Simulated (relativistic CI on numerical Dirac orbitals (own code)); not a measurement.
## Forbidden transitions in Fl91+

These numbers are calculated, not measured: Dirac-Coulomb-Breit CI, separate exchange-only KLI orbitals for each configuration, a model potential for QED, unscaled Slater integrals (own radial code, finite nucleus).

Configurations in the expansion (outside the closed core [Ne]): 3s²3p⁶3d⁵, 3s²3p⁵3d⁶, 3s²3p⁴3d⁷, 3s3p⁶3d⁶, 3p⁶3d⁷, 3s²3p⁶3d⁴4s, 3s3p⁵3d⁷, 3s²3p⁶3d⁴4p, 3s²3p⁶3d⁴4d, 3s²3p⁴3d⁶4s, 3s²3p⁵3d⁵4s, 3s²3p⁶3d⁴4f, 3s²3p⁶3d³4s², 3s²3p⁴3d⁶4p, 3s²3p⁵3d⁵4p, 3s²3p⁶3d³4s4p, 3s²3p⁶3d³4s4d, 3s3p⁵3d⁶4s, 3s²3p⁶3d⁴5s, 3s²3p⁵3d⁴4s², 3s²3p⁶3d³4p², 3s3p⁶3d⁵4s, 3s²3p⁶3d⁴5d, 3s²3p⁶3d⁴5g, 3s²3p⁶3d³4d², 3p⁶3d⁵4s². Levels of other configurations are missing.

```tsv
λ vac (nm)	Lower	Upper	Type	A (s⁻¹)	gf	Branching (%)
2.1851	3s²3p⁶3d⁵ ⁴G7/2 [4]	3s²3p⁶3d⁵ ⁴F5/2 [23]	M1	4.60e+08	1.98e-04	22.3
2.1940	3s²3p⁶3d⁵ ⁴P5/2 [2]	3s²3p⁶3d⁵ ⁴P3/2 [18]	M1	6.53e+08	1.88e-04	22.3
2.1970	3s²3p⁶3d⁵ ²G9/2 [6]	3s²3p⁶3d⁵ ²G7/2 [26]	M1	3.50e+08	2.03e-04	38.7
2.1974	3s²3p⁶3d⁵ ²G7/2 [8]	3s²3p⁶3d⁵ ²G9/2 [30]	M1	4.29e+08	3.11e-04	85.3
2.2238	3s²3p⁶3d⁵ ²H11/2 [3]	3s²3p⁶3d⁵ ²H9/2 [20]	M1	3.42e+08	2.53e-04	19.6
2.2303	3s²3p⁶3d⁵ ⁴G11/2 [12]	3s²3p⁶3d⁵ ²H11/2 [39]	M1	1.24e+09	1.11e-03	55.4
2.2375	3s²3p⁶3d⁵ ⁴D7/2 [13]	3s²3p⁶3d⁵ ²F7/2 [42]	M1	7.72e+08	4.64e-04	25.3
2.2415	3s²3p⁶3d⁵ ⁶S5/2 [11]	3s²3p⁶3d⁵ ⁴P5/2 [37]	M1	3.17e+09	1.43e-03	73.1
2.2427	3s²3p⁶3d⁵ ⁴G9/2 [15]	3s²3p⁶3d⁵ ²F7/2 [42]	M1	1.01e+09	6.11e-04	33.2
2.2511	3s²3p⁶3d⁵ ⁴G9/2 [15]	3s²3p⁶3d⁵ ²H11/2 [39]	M1	3.88e+08	3.54e-04	17.3
2.2613	3s²3p⁶3d⁵ ⁴G7/2 [4]	3s²3p⁶3d⁵ ²F5/2 [17]	M1	6.27e+08	2.88e-04	36.1
2.2634	3s²3p⁶3d⁵ ⁴P5/2 [2]	3s²3p⁶3d⁵ ⁴D7/2 [13]	M1	4.95e+08	3.04e-04	25.1
2.2644	3s²3p⁶3d⁵ ²G9/2 [6]	3s²3p⁶3d⁵ ²G7/2 [21]	M1	3.55e+08	2.19e-04	57.4
2.2795	3s²3p⁶3d⁵ ⁴P3/2 [18]	3s²3p⁶3d⁵ ⁴D3/2 [43]	M1	1.54e+09	4.81e-04	40.6
2.2801	3s²3p⁶3d⁵ ²G9/2 [6]	3s²3p⁶3d⁵ ²H9/2 [20]	M1	1.01e+09	7.85e-04	57.9
2.2866	3s²3p⁶3d⁵ ⁴D3/2 [5]	3s²3p⁶3d⁵ ⁴P3/2 [18]	M1	1.48e+09	4.64e-04	50.6
2.2900	3s²3p⁶3d⁵ ⁴D3/2 [5]	3s²3p⁶3d⁵ ⁴D1/2 [16]	M1	1.70e+09	2.67e-04	68.0
2.2933	3s²3p⁶3d⁵ ²D5/2 [1]	3s²3p⁶3d⁵ ⁴D3/2 [5]	M1	1.59e+09	5.02e-04	100.0
2.2968	3s²3p⁶3d⁵ ²G7/2 [8]	3s²3p⁶3d⁵ ⁴F5/2 [23]	M1	7.22e+08	3.43e-04	35.0
2.3009	3s²3p⁶3d⁵ ⁴D7/2 [13]	3s²3p⁶3d⁵ ⁴P5/2 [37]	M1	7.30e+08	3.48e-04	16.8
2.3179	3s²3p⁶3d⁵ ²H11/2 [3]	3s²3p⁶3d⁵ ⁴G9/2 [15]	M1	4.45e+08	3.59e-04	33.6
2.3191	3s²3p⁶3d⁵ ²H11/2 [3]	3s²3p⁶3d⁵ ²I13/2 [14]	M1	2.45e+08	2.76e-04	99.6
2.3214	3s²3p⁶3d⁵ ²D5/2 [1]	3s²3p⁶3d⁵ ⁴G7/2 [4]	M1	7.68e+08	4.96e-04	99.9
2.3240	3s²3p⁶3d⁵ ⁴P5/2 [2]	3s²3p⁶3d⁵ ⁶S5/2 [11]	M1	2.99e+09	1.45e-03	89.6
2.3274	3s²3p⁶3d⁵ ⁴G7/2 [4]	3s²3p⁶3d⁵ ⁴G9/2 [15]	M1	7.22e+08	5.86e-04	54.5
2.3331	3s²3p⁶3d⁵ ⁴G7/2 [4]	3s²3p⁶3d⁵ ⁴D7/2 [13]	M1	7.01e+08	4.58e-04	35.6
2.3404	3s²3p⁶3d⁵ ²H11/2 [3]	3s²3p⁶3d⁵ ⁴G11/2 [12]	M1	1.13e+09	1.12e-03	85.6
2.3508	3s²3p⁶3d⁵ ²D5/2 [7]	3s²3p⁶3d⁵ ²F5/2 [17]	M1	6.16e+08	3.06e-04	35.5
2.3850	3s²3p⁶3d⁵ ²G9/2 [6]	3s²3p⁶3d⁵ ⁴D7/2 [13]	M1	4.31e+08	2.94e-04	21.9
2.3947	3s²3p⁶3d⁵ ²D5/2 [1]	3s²3p⁶3d⁵ ⁴P5/2 [2]	M1	1.92e+09	9.92e-04	100.0
```

Terms are leading LS components. Brackets give the number of a level in order of energy, since labels repeat. The list gives strong lines, with weight on those to low levels, among the lowest 400 of 9887 levels, so that lines to higher ones, which can be the strongest, are missing. Levels whose partners in the same complex of configurations lie outside the list can be far off, and so can their lines. Rates are taken at the computed energies, electric ones in the length gauge.

At this charge energies of transitions that change n are usually good to better than 1 %, and those within a shell (Δn = 0) to a few per cent.

LS names give the leading component of a level, which can be under half, so a name can repeat, a term be missing and a line seem to break the LS rules.

Time and hardware: the calculation behind this took 14 s of wall time on one thread (processor not recorded).
